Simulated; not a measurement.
Input (CCSD(T)/6-31G):

Input:
```yaml
crystal:
  periodic: [false, false, false]
  atoms:
    - {symbol: Si, position_ang: [-1.09196161, -0.41577761, 0.17444630]}
    - {symbol: S, position_ang: [1.02738743, 0.42233449, -0.26092314]}
    - {symbol: H, position_ang: [-1.02486916, -0.84467181, 1.57607692]}
    - {symbol: H, position_ang: [-1.88919264, 0.78418361, -0.10411425]}
    - {symbol: H, position_ang: [-1.14302774, -1.48132274, -0.83306849]}
    - {symbol: H, position_ang: [1.74924731, -0.59625727, 0.25757221]}
    - {symbol: H, position_ang: [1.15710591, 1.20160281, 0.83605558]}
basis:
  gaussian:
    orbitals: 6-31G
total_charge: 1
magnetization: {spin_polarized: false}
correlation: {method: ccsd_t, electrons: outside_noble_gas}
```

Output:

```
Functional definition: HF
integrals: 0.01 GiB planned
440 factors; integrals over basis functions are off by at most 2.8e-4 eV
mean field: 0.08 GiB planned
mean field evaluation 1: about -18746.7789 eV, gradient 1.4e1 eV
mean field evaluation 2: about -18746.7835 eV, gradient 1.4e1 eV
mean field evaluation 4: about -18747.6191 eV, gradient 9.3e-1 eV
mean field evaluation 8: about -18747.6236 eV, gradient 7.4e-7 eV
mean field evaluation 16: about -18747.6236 eV, gradient 2.2e-6 eV
mean field -18747.62356895 eV, -688.9624585632 hartree, gradient 2.2e-6 eV, S^2 0.000000; 0 other end points of the search recorded, 0 dependent functions left out
10 core orbitals not correlated
reference -18747.62356895 eV, -688.9624585632 hartree; 7, 7 occupied and 19, 19 virtual orbitals, 440 factors
second order -3.07582330 eV of doubles, -0.00000000 eV of singles
coupled cluster: 0.05 GiB planned
cycle   1  -3.69666917 eV  change   -6.2e-1 eV  update   6.4e-2
cycle   2  -3.98158133 eV  change   -2.8e-1 eV  update   2.4e-2
cycle   3  -3.99541581 eV  change   -1.4e-2 eV  update   4.5e-3
cycle   4  -3.99545786 eV  change   -4.2e-5 eV  update   1.3e-3
cycle   5  -3.99548494 eV  change   -2.7e-5 eV  update   4.4e-4
cycle   6  -3.99544767 eV  change    3.7e-5 eV  update   9.9e-5
cycle   7  -3.99543235 eV  change    1.5e-5 eV  update   3.0e-5
cycle   8  -3.99544079 eV  change   -8.4e-6 eV  update   7.4e-6
perturbative correction -0.05052831 eV, -0.0018568812 hartree
Total energy: -18751.66953805 eV, -689.1111451853 hartree
```

It need not be the lowest isomer of its formula.
